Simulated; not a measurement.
Q: These are the eigenvalues of the occupied orbitals of an atom or ion with whole-number occupations (hartree). All-electron calculation, Dirac Kohn-Sham, PBE, spin-unpolarised, spherical densities, point nucleus. Program: a radial shooting solver on a logarithmic mesh with Libxc functionals.

| orbital | eigenvalue |
|---|---|
| 1s1/2 | -5534.534 |
| 2s1/2 | -1094.388 |
| 2p1/2 | -1058.497 |
| 2p3/2 | -819.6516 |
| 3s1/2 | -301.2872 |
| 3p1/2 | -285.1615 |
| 3p3/2 | -228.6060 |
| 3d3/2 | -204.5224 |
| 3d5/2 | -193.8636 |
| 4s1/2 | -96.88012 |
| 4p1/2 | -89.44036 |
| 4p3/2 | -73.83943 |
| 4d3/2 | -62.48403 |
| 4d5/2 | -59.74385 |
| 4f5/2 | -44.83862 |
| 4f7/2 | -44.06088 |
| 5s1/2 | -38.23254 |
| 5p1/2 | -35.06746 |
| 5p3/2 | -30.60062 |
| 5d3/2 | -25.90622 |
| 5d5/2 | -25.17104 |

Which element is it, and in what charge state? The configuration may be excited. Open shells, if any, are shared by 2j + 1.

A: Z = 102, nobelium, charge +24: No24+ in [Xe] 4f14 5d10. The list shows which subshells hold electrons but not how many an open one holds; the 1s level, -5534.5 hartree, gives Z - s = 105.2 by -(Z - s)^2/2, which with screening and relativity narrows Z to a few neighbours, and the depths of the outer levels then fix element, charge and occupations together.

Cost: the calculation behind this took 0.16 s on one thread (processor not recorded).
